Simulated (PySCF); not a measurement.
Isomers of C4H13NOSi, from PySCF 2.14.0, PBE0-D3(BJ)/def2-SVP geometry optimisation, gas phase. One conformer each, no zero-point energy, no frequencies.

Question: Which is lower in electronic energy at this level?
A. `[CH3:1][NH:2][SiH2:3][O:4][CH:5]([CH3:6])[CH3:7]` with C1–N2–Si3–O4 -89°, N2–Si3–O4–C5 65°, Si3–O4–C5–C6 142°: A = 3462, B = 1239, C = 1018 MHz, dipole 1.81 D
B. `[CH3:1][CH2:2][O:3][Si@H:4]([NH2:5])[CH2:6][CH3:7]` with C1–C2–O3–Si4 96°, C2–O3–Si4–N5 43°, O3–Si4–N5–H -108° and 65°, O3–Si4–C6–C7 -53°: A = 2192, B = 1749, C = 1168 MHz, dipole 2.24 D

Answer: B. That is `O([Si@@H](CC)N)CC`, 11.4 kcal/mol below the other.

```
        SMILES                                       mapped SMILES      E (Eh)  relative (kcal/mol)  relative (kJ/mol)  dipole (D)
CCO[Si@H](N)CC  [CH3:1][CH2:2][O:3][Si@H:4]([NH2:5])[CH2:6][CH3:7]  -579.04049                  0.0                0.0        2.24
CN[SiH2]OC(C)C    [CH3:1][NH:2][SiH2:3][O:4][CH:5]([CH3:6])[CH3:7]  -579.02226                 11.4               47.9        1.81
```

As drawn, the lower has an Si–C bond, which the higher lacks.

Of two timed runs behind this (PBE0-D3(BJ)/def2-SVP geometry optimisation; inputs of 20 atoms), the shorter took 4.3 min of wall time and the longer 6.9 min, on one thread of Arm Neoverse N1 or Arm Neoverse V2. The hosts were shared with other jobs.
